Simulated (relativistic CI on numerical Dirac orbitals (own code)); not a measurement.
## Electric-dipole lines of Lr LXIX

These numbers are calculated, not measured: Dirac-Coulomb-Breit CI, orbitals from a KLI potential per configuration, model QED (radiative potential, 1s self-energy scaled to tabulated hydrogen-like ionisation energies), unscaled Slater integrals (own radial code, finite nucleus).

CI space (outside the closed core [Ar] 3d10): 4s²4p⁵, 4s²4p⁴4d, 4s4p⁶, 4s²4p⁴4f, 4s4p⁵4d, 4s4p⁵4f, 4s²4p³4d4f, 4s4p⁴4d², 4p⁶4d, 4p⁶4f, 4s4p⁴4f², 4s²4p⁴5s, 4p⁵4d4f, 4s²4p³4f5s, 4s²4p⁴5p, 4s4p⁴4d5s, 4p⁶5s, 4s²4p⁴5d, 4s4p⁵5s, 4s²4p⁴5f, 4s²4p⁴5g, 4s4p⁵5p, 4p⁵4f5s, 4s4p⁵5d, 4s²4p⁴6s, 4s4p⁵5f, 4s²4p⁴6p, 4s²4p³4d², 4s²4p²4d³, 4s²4p²4d²4f, 4s4p³4d³, 4s4p³4d²4f, 4s²4p²4d²5s, 4p⁵4d², 4p⁴4d³, 4p⁴4d²4f, 4p⁴4d²5s, 4p⁵4d5s, 4p⁴4d4f5s, 4p⁴4d5s², 4s²4p³5s², 4s²4p²4d5s², 4s²4p²4f5s², 4s4p³4d5s², 4s4p³4f5s². Double excitations out of closed p, d and f shells are left out; levels of such configurations are missing from the list, as are those of other unlisted configurations, and high levels can miss mixing partners. These lack a partner that the ground configuration has and come out too high: 4s²4p⁴5p, 4s²4p⁴5d, 4s4p⁵5s, 4s²4p⁴5f, 4s²4p⁴5g.

```
λ vac (nm)                Lower                    Upper   A (s⁻¹)  log gf  S velocity/length
    1.4168   4s²4p⁴4d ²D3/2 [6]   4s²4p³4d² ²D°3/2 [185]  3.12e+13    0.57               1.00
    1.4173   4s²4p⁴4d ⁴D5/2 [3]   4s²4p³4d² ⁴D°3/2 [180]  2.28e+13    0.44               1.00
    1.4180   4s²4p⁴4d ²F7/2 [5]   4s²4p³4d² ⁴D°5/2 [181]  2.08e+13    0.58               0.99
    1.4217   4s²4p⁴4d ⁴F9/2 [8]   4s²4p³4d² ⁴D°7/2 [229]  2.55e+13    0.79               0.99
    1.4225   4s²4p⁴4d ²F7/2 [5]   4s²4p³4d² ²F°7/2 [177]  2.60e+13    0.80               1.01
    1.4260   4s²4p⁴4d ²F7/2 [7]   4s²4p³4d² ⁴P°5/2 [225]  2.50e+13    0.66               0.99
    1.4263   4s²4p⁴4d ⁴D5/2 [3]   4s²4p³4d² ²D°5/2 [174]  1.18e+13    0.33               1.00
    1.4296   4s²4p⁴4d ⁴F9/2 [8]   4s²4p³4d² ²G°9/2 [224]  1.16e+13    0.55               1.01
    1.4326  4s²4p⁴4d ²D5/2 [10]   4s²4p³4d² ²F°5/2 [240]  2.36e+13    0.64               1.01
    1.4327  4s²4p⁴4d ²D5/2 [10]   4s²4p³4d² ²F°7/2 [239]  1.94e+13    0.68               1.02
    1.4333    4s²4p⁵ ²P°3/2 [1]      4s²4p⁴4d ²P1/2 [63]  3.07e+13    0.28               1.01
    1.4356   4s²4p⁴4d ²F7/2 [7]   4s²4p³4d² ⁴F°7/2 [221]  1.52e+13    0.57               1.01
    1.4356   4s²4p⁴4d ⁴F9/2 [8]  4s²4p³4d² ⁴G°11/2 [223]  1.79e+13    0.82               1.02
    1.4364   4s²4p⁴4d ²F7/2 [7]   4s²4p³4d² ²G°9/2 [220]  1.31e+13    0.61               1.02
    1.4371    4s²4p⁵ ²P°3/2 [1]      4s²4p⁴4d ²P3/2 [62]  1.85e+13    0.36               1.01
    1.4401    4s²4p⁵ ²P°3/2 [1]      4s²4p⁴4d ²D5/2 [61]  1.88e+13    0.55               1.01
    2.8433   4s²4p⁴4d ²F7/2 [5]     4s²4p⁴4f ²G°9/2 [38]  4.12e+12    0.70               1.01
    2.8945   4s²4p⁴4d ⁴D5/2 [3]     4s²4p⁴4f ⁴F°7/2 [37]  2.48e+12    0.40               1.01
    3.0568    4s²4p⁵ ²P°3/2 [1]      4s²4p⁴4d ²D5/2 [12]  3.09e+12    0.41               1.03
    3.1443  4s²4p⁴4d ²D5/2 [12]    4s²4p³4d² ²F°7/2 [54]  3.82e+12    0.66               1.00
```

Terms are leading LS components. Brackets give the number of a level in order of energy, since labels repeat. The list gives strong lines, with weight on those to low levels, among the lowest 400 of 9441 levels, so that lines to higher ones, which can be the strongest, are missing. Levels whose partners in the same complex of configurations lie outside the list can be far off, and so can their lines. Rates are taken at the computed energies, electric ones in the length gauge. A velocity-to-length ratio far from 1 marks an uncertain rate.

At this charge energies of transitions that change n are usually good to better than 1 %, and those within a shell (Δn = 0) to a few per cent.

LS names give the leading component of a level, which can be under half, so a name can repeat, a term be missing and a line seem to break the LS rules.

The calculation behind this took 26 s (wall time) on one thread of Intel Xeon Platinum 8259CL (Skylake/Cascade Lake). The host was shared with other jobs.
